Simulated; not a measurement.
Results of a calculation; reference values are marked as such.
All-electron atom: Zr2+ in [Kr] 4d(up 2, down 0) (the NIST ground configuration).

Code: a radial shooting solver on a logarithmic mesh with Libxc functionals. Model: scalar-relativistic Kohn-Sham, r2SCAN, spin-polarised, spherical densities, finite nucleus; meta-GGA in the generalised Kohn-Sham scheme; Fermi nuclear charge, rms radius 4.2694 fm.

Energy parts (eV):
total: -97915.961
kinetic: 100681.795
electron-nucleus: -235210.326
Hartree: 39716.202
exchange-correlation: -3103.632

Orbitals (lengths in bohr, moments of r in powers of bohr):
| orbital | occ. | eigenvalue (eV) | <r^2> |
|---|---|---|---|
| 1s down | 1 | -17880.57 | 0.001854 |
| 1s up | 1 | -17880.55 | 0.001854 |
| 2s up | 1 | -2501.499 | 0.03113 |
| 2s down | 1 | -2501.251 | 0.03113 |
| 2p up | 3 | -2229.836 | 0.02456 |
| 2p down | 3 | -2229.664 | 0.02455 |
| 3s up | 1 | -427.1792 | 0.2398 |
| 3s down | 1 | -427.0920 | 0.2398 |
| 3p up | 3 | -337.7596 | 0.2480 |
| 3p down | 3 | -337.6498 | 0.2480 |
| 3d up | 5 | -191.5313 | 0.2477 |
| 3d down | 5 | -191.3251 | 0.2476 |
| 4s up | 1 | -71.0452 | 1.689 |
| 4s down | 1 | -69.7106 | 1.667 |
| 4p up | 3 | -48.4426 | 2.151 |
| 4p down | 3 | -46.8146 | 2.106 |
| 4d up | 2 | -17.7812 | 4.675 |
| 4d down | 0 | -15.2990 | 4.558 |

The highest occupied level is 4d up at -17.781 eV. The electron density at the nucleus is 7.604e+04 e/bohr^3 (large components only). Summed over all electrons, <r^2> = 30.13 bohr^2, which gives a Langevin (diamagnetic) susceptibility term of -23.9 x 10^-6 cm^3/mol. The density falls to 0.001 e/bohr^3 at r = 3.62 bohr.

The calculation behind this took 0.16 s on one thread (processor not recorded).
